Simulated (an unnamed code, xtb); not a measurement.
One start relaxed at several levels (xtb for GFN2-xTB, else the unnamed code in def2-TZVP; correlated levels with the program's default frozen cores; the unnamed code runs restricted): C2H7NSi (intended: SMILES [H]/N=C\[SiH2]C), positions of C3 and Si4 exchanged.

```xyz
11

H     -1.3657     1.2816    -1.2774
N     -0.6527     0.9027    -1.9180
C      0.7528     0.2149     0.3353
Si     0.4213     0.3548    -1.4785
C     -0.5847    -0.8091     1.1400
H      1.1516    -0.0324    -2.1802
H      2.0554    -0.4338     0.5451
H      0.7700     1.5571     0.9353
H     -1.5679    -0.3178     0.9903
H     -0.6024    -1.8195     0.6821
H     -0.3776    -0.8986     2.2260
```
Charge 0, spin multiplicity 1.

MP2 started from a stationary point reached with B3LYP (VWN5)/def2-TZVP. Saddle points are followed down their imaginary modes. Bonds are judged by distance (1.2 times the sum of covalent radii, 1.32 for bridging hydrogen, 1.5 where pieces are held stiffly; atoms across a flat four-ring of two O, N, S or halogen bridges, and doubly bridged s-block atoms, are not joined).

```csv
level,first stationary point,lowering from it (kcal/mol),final structure,point group,C–C bonds (Å),C–Si bonds (Å),N–Si bonds (Å),lowest mode (cm⁻¹),"rough cost (core-s, shared machine)"
GFN2-xTB,"first-order saddle, 46i cm⁻¹",0.4,[H]/N=[SiH]\CC,Cs,1.527,1.906,1.611,58,-
PBE,minimum,0.0,[H]/N=[SiH]\CC,Cs,1.532,1.884,1.615,86,300
B3LYP (VWN5),minimum,0.0,[H]/N=[SiH]\CC,Cs,1.533,1.877,1.596,87,600
MP2,minimum,0.0,[H]/N=[SiH]\CC,Cs,1.529,1.871,1.607,90,1000 (from a pre-relaxed start)
```

GFN2-xTB: The intended structure (SMILES [H]/N=C\[SiH2]C) lies 26.7 kcal/mol higher at this level.
PBE: The intended structure (SMILES [H]/N=C\[SiH2]C) lies 0.35 kcal/mol higher at this level.
B3LYP (VWN5): Another start of this set ends 1.39 kcal/mol lower at this level (the intended structure, SMILES [H]/N=C\[SiH2]C; C1).
MP2: The intended structure (SMILES [H]/N=C\[SiH2]C) lies 2.33 kcal/mol higher at this level.
